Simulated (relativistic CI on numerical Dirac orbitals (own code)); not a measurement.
One change at a time: No II

Base calculation: Dirac-Coulomb-Breit CI, orbitals from a KLI potential per configuration, QED by a radiative potential, valence Slater integrals scaled by 0.85, P86 correlation energy added to each configuration.

Configuration list (outside the closed core [Rn]): 5f14 7s, 5f14 7p, 5f14 6d, 5f13 7s2, 5f14 7d, 5f13 7s 6d, 5f14 8s, 5f14 8p, 5f13 7s 7p, 5f14 9s, 5f14 6f, 5f14 8d, 5f14 9p. Double excitations out of closed p, d and f shells are left out; levels of such configurations are missing from the list, as are those of other unlisted configurations, and high levels can miss mixing partners.

Variants: (1) valence Slater integrals scaled by 0.75; (2) no correlation estimate; (3) configuration mixing switched off; (4) Breit term removed. Shifts of the energy above 5f14 7s 2S_1/2, in cm⁻¹, for the lowest level and the first level of each name with at least 55 % of one term (blank where a level changes its place among those of its configuration and J or its character, or is not in the variant):

```csv
Level,Base,Δ(1),Δ(2),Δ(3),Δ(4)
5f14 7s 2S_1/2,0.0,0.0,0.0,0.0,0.0
5f13 7s2 2F°_7/2,23706.1,+89.6,-4598.1,+197.7,-1301.4
5f14 7p 2P°_1/2,26514.1,+344.3,-1337.2,+1919.4,-96.6
5f14 6d 2D_3/2,27198.4,+3.3,+1034.6,+62.5,+45.1
5f14 6d 2D_5/2,28269.0,+4.7,+1036.8,-5.7,+158.8
5f13 7s 6d 4P°_5/2,33401.4,+1115.4,-3473.7,-28.7,-1243.7
5f14 7p 2P°_3/2,34282.2,+250.5,-1612.3,+1363.3,-79.7
5f13 7s 6d 2H°_9/2,37344.0,+616.4,-3473.7,-28.8,-1255.6
5f13 7s 6d 4H°_11/2,37773.1,+608.2,-3473.7,-28.8,-1211.2
5f13 7s 6d 4H°_13/2,38908.1,+578.8,-3473.7,-28.8,-1101.5
5f13 7s 6d 4D°_7/2,39277.3,+405.3,-3473.8,-29.8,-1247.2
5f13 7s 6d 4F°_9/2,40912.8,+241.2,-3473.7,-28.8,-1216.5
5f13 7s 6d 2D°_3/2,41238.6,+317.1,-3456.1,-63.0,-1111.1
5f13 7s2 2F°_5/2,41867.7,+5.3,-4546.7,+311.6,-711.4
```

For a near-neutral ion this model can misplace configurations by up to about 10,000 cm⁻¹ (more where the count of f electrons changes) and terms by 10 to 25 % of their spread. Rates follow the energies as ν³ (E1, M1) or ν⁵ (E2), so they and the lifetimes can be off by large factors. The fine structure of a lone outer electron comes out too small, for d and f at times inverted, and misplaced configurations move strength between like terms.

Ionisation energy from the two ground configurations alone: base 12.33 eV; no correlation estimate 11.74 eV; Breit term removed 12.35 eV. The NIST ASD value (theoretical) is 12.93 eV. The gap of more than 2 % comes from missing correlation, or from a tabulated value that is itself an estimate.

LS names give the leading component of a level, which can be under half, so a name can repeat, a term be missing and a line seem to break the LS rules.

Run times: 5 timed runs behind this took 2.6 to 2.7 s of wall time each (median 2.7 s), on one thread of Intel Xeon Platinum 8488C (Sapphire Rapids). The hosts were shared with other jobs.
